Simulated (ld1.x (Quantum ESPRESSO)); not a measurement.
**californium, PAW: configuration errors across variants**

californium, PAW, made with ld1.x (Quantum ESPRESSO) 7.5 (PBE, fully relativistic). Core [Xe] 4f14 5d10, reference 5f10 6s2 6p6 6d0 7s1.5 7p0.5. Waves: 6s (bound): rcut 1.65, rcutus 2.00 bohr; 7s (bound): rcut 1.65, rcutus 2.00 bohr; 6p (bound): rcut 2.30, rcutus 2.75 bohr; 7p (bound): rcut 2.30, rcutus 2.75 bohr; 6d (bound, empty): rcut 3.30, rcutus 4.10 bohr; 6d channel at 2.2 Ry: rcut 3.30, rcutus 4.10 bohr; 5f (bound): rcut 1.35, rcutus 1.40 bohr; 5f channel at 1.05 Ry: rcut 1.35, rcutus 1.40 bohr. Local part: all-electron potential smoothed inside 1.20 bohr (lloc = -2). Core correction: a·sin(br)/r model core inside 0.75 bohr. Augmentation charge: BESSEL, radius 1.50 bohr.

Open shells are filled in proportion to 2j + 1 (rel_dist='average').

All-electron excitation energies from the reference (eV): (1) 5f10 6s2 6p6 6d0 7s2 7p0 -1.559; (2) 5f10 6s2 6p6 6d0 7s1 7p0 5.057; (3) 5f10 6s2 6p6 6d0 7s0 7p0 17.400.

Tests that are not counted but printed errors over 1 eV. “waves 6p (bound): rcut 2.30, rcutus 3.08 bohr; 7p (bound): rcut 2.30, rcutus 3.08 bohr”: 5f10 6s1 6p6 6d0 7s2 7p0 (solver errors, printed error -3384 eV).

5 further variants failed, have other tests or too few solved ones, and are left out.

Errors AE − PS in meV (a dash: test not solved or not reliable):

```tsv
change	(1)	(2)	(3)	bound ghosts
base	+0.6	+0.3	+0.2	not determined
waves 6p (bound): rcut 2.18, rcutus 2.32 bohr; 7p (bound): rcut 2.18, rcutus 2.32 bohr	0.0	0.0	+0.2	not determined
waves 6p (bound): rcut 2.30, rcutus 2.56 bohr; 7p (bound): rcut 2.30, rcutus 2.56 bohr	0.0	+0.2	+0.2	not determined
waves 6p (bound): rcut 2.30, rcutus 2.82 bohr; 7p (bound): rcut 2.30, rcutus 2.82 bohr	+1.4	+0.9	+1.0	not determined
waves 6p (bound): rcut 2.30, rcutus 3.08 bohr; 7p (bound): rcut 2.30, rcutus 3.08 bohr	0.0	+1.0	+2.7	not determined
```

(1) Give the same row for: waves 6p (bound): rcut 1.94, rcutus 2.06 bohr; 7p (bound): rcut 1.94, rcutus 2.06 bohr.

Answers

(1) 0.0, 0.0, +0.1; bound ghosts: not determined. Not counted: 5f9 6s2 6p6 6d1 7s2 7p0 (solver errors, printed error -2.7 eV).

Timing: 6 timed runs behind this took 5.6 to 7.4 s of wall time each (median 6.4 s), on one thread (processor not recorded).
